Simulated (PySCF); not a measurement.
An element was calculated at r2SCAN (PySCF 2.14, spin-free X2C, a quadruple-zeta basis, no spin-orbit coupling), in the ground configurations that NIST lists.

- first ionisation energy: 11.660 eV
- second ionisation energy: 19.808 eV
- third ionisation energy: 28.604 eV

Which element is it?

Radon (Rn, Z = 86), in x2c-QZVPPall. NIST lists 10.748, 18.99 ± 0.06, 29.4 ± 1 eV for these ionisation energies.
